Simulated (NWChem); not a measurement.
```
            SMILES   formula       geometry optimised at
-  ---------------  --------  --------------------------
A            C(F)C     C2H5F  B3LYP/6-31G* (spherical d)
B  C(=C)S(O)(=O)=O   C2H4O3S         PBE-D3(BJ)/def2-SVP
C    FC/N=C\[SiH3]  C2H6FNSi               PBE0/def2-SVP
D      N[SiH](N)CF  CH7FN2Si               PBE0/def2-SVP
```

Q: Rank by dipole moment, lowest first, as NWChem gives it at Hartree-Fock/6-31G*. Flexible species stand in one conformer each, which need not be the lowest.

A: C (0.40 D), D (1.48 D), A (2.06 D), B (4.23 D)
